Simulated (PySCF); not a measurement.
Isomers of C2H11GeNSi and their computed core-level spectra.

Computed, not measured: delta-SCF UKS SCAN, pcX-2 on the ionised atom, pcseg-1 elsewhere, spin-free X2C in PySCF. Geometries: PBE0-D3(BJ)/def2-SVP; isolated species, one conformer each.

Line lists (1s up to Mg, 2p3/2 beyond, nothing for Ge; areas count atoms within a level, one atom standing for each set equivalent by bonding):
1. C 1s: 290.07 (area 1), 290.66 (area 1) eV; N 1s: 403.83 eV; Si 2p3/2: 106.43 eV
2. C 1s: 289.85 (area 1), 291.55 (area 1) eV; N 1s: 404.26 eV; Si 2p3/2: 106.47 eV
3. C 1s: 289.92 eV; N 1s: 403.68 eV; Si 2p3/2: 106.27 eV
4. C 1s: 289.55 (area 1), 290.16 (area 1) eV; N 1s: 404.49 eV; Si 2p3/2: 106.57 eV

Structures:
A. `CN[SiH2][CH2][GeH3]`
B. `C[SiH](C)[NH][GeH3]`
C. `[CH3][GeH2][CH2][SiH2]N`
D. `CC[SiH2][NH][GeH3]`

Question: Which list belongs to which compound?

Answer: 
- 1 = D: another candidate has the same counts of sites, so positions decide. C 1s: 290.07 sp3 carbon bound to silicon, 290.66 methyl carbon; N 1s: 403.83 silicon-bound nitrogen; Si 2p3/2: 106.43 SiH2 silicon.
- 2 = A: another candidate has the same counts of sites, so positions decide. C 1s: 289.85 sp3 carbon bound to silicon, 291.55 N-methyl carbon; N 1s: 404.26 silicon-bound nitrogen; Si 2p3/2: 106.47 SiH2 silicon.
- 3 = B: no other candidate has these counts of sites. C 1s: 289.92 Si-methyl carbon (×2); N 1s: 403.68 silicon-bound nitrogen; Si 2p3/2: 106.27 SiH silicon.
- 4 = C: another candidate has the same counts of sites, so positions decide. C 1s: 289.55 sp3 carbon bound to silicon, 290.16 sp3 carbon bound to germanium; N 1s: 404.49 silicon-bound nitrogen; Si 2p3/2: 106.57 SiH2 silicon.

The 2p values aren't plain energy differences: one relaxed spin-free 2p hole is combined with a matrix within the shell (ground-state 2p orbital-energy differences and spin–orbit coupling). 2p3/2, the mean of its two sublevels, lies a third of the splitting below the shell's mean and 2p1/2 two thirds above it; the statistical areas are 2:1.

Timing: 4 timed runs behind this (inputs of 16 atoms) took 35 to 49 s of wall time each, on one thread of Arm Neoverse V1 or Arm Neoverse V2. The hosts were shared with other jobs, which can slow a run.
